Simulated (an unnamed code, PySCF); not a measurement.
System: GaCl, net charge 0, triplet state. 
Geometry from a B3LYP-D3(BJ)/def2-TZVP (unnamed code) optimisation:
```
Ga
Cl 1 2.1967
```
Charge 0, spin multiplicity 3.

Quantity: vertical singlet-triplet gap (E(singlet) - E(triplet); the singlet, taken as one closed-shell determinant, is the ground state and the triplet an excited state; each state is the SCF solution reached for its spin), in kcal/mol. Cores are frozen in MP2, double hybrids, RPA and coupled cluster. Open shells: UHF or UKS. Spin-orbit coupling is left out. Frozen are the shells of the preceding noble gas and the d and f shells that filled before the atom's block. Non-relativistic. CBS marks a two-point X^-3 extrapolation of the correlation energy; Hartree-Fock from the larger set. The bracket is a focal-point correction in the basis named.

```tsv
level	program	vertical singlet-triplet gap (kcal/mol)	minus last row
HF/def2-TZVPPD	unnamed code	-60.4	17.1
r2SCAN/def2-TZVPD	unnamed code	-77.7	-0.2
M06-2X/def2-TZVPD	PySCF	-78.4	-0.9
wB97M-V/def2-TZVPD	unnamed code	-84.6	-7.1
B2PLYP/def2-TZVPD	unnamed code	-81.9	-4.4
RI-MP2/def2-QZVPPD	unnamed code	-74.6	2.9
RI-MP2/CBS(def2-TZVPPD,def2-QZVPPD)	unnamed code	-75.1	2.4
SCS-MP2/def2-SVPD	unnamed code	-76.1	1.4
SCS-MP2/def2-TZVPPD	unnamed code	-77.5	0.0
SCS-MP2/def2-QZVPPD	unnamed code	-78.0	-0.5
CCSD/def2-SVPD	unnamed code	-76.5	1.0
CCSD/def2-TZVPPD	unnamed code	-76.8	0.7
CCSD(T)/def2-TZVPPD	unnamed code	-77.1	0.4
RI-MP2/CBS(def2-TZVPPD,def2-QZVPPD)+[CCSD(T)-MP2]/def2-QZVPPD	unnamed code	-77.7	-0.2
CCSD(T)/CBS(def2-TZVPPD,def2-QZVPPD)	unnamed code	-77.5	0.0
```
